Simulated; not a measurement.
Results at the PBE0-D4/def2-TZVP geometry: HOMO energy (PBE/def2-TZVPP) -5.93 eV; LUMO energy (B3LYP/def2-TZVPP) -1.58 eV; size of the dipole moment (ωB97M-V/def2-TZVPP) 1.67 D.

Q: Which molecule gave them?
A. `C[SiH2]C(C)=S`
B. `NC1=NC=C1O`
C. `F[Si]1([SiH3])BO1`
D. `C/N=[C]1/[SiH2][GaH]1`

A: C. The others give `C[SiH2]C(C)=S`: -5.05, -2.50, 1.56; `C/N=[C]1/[SiH2][GaH]1`: -4.77, -2.55, 1.81; `NC1=NC=C1O`: -3.88, -0.97, 3.05.

B3LYP here is the variant with VWN-RPA as its local correlation; programs differ in this.

Wall times of runs on species here: PBE0-D4/def2-TZVP vibrational analysis (4 runs), 1.7 to 3.5 min each. They ran on 4 threads of various AMD EPYC, Arm Neoverse and Intel Xeon processors (where recorded). Some shared hosts; development build.
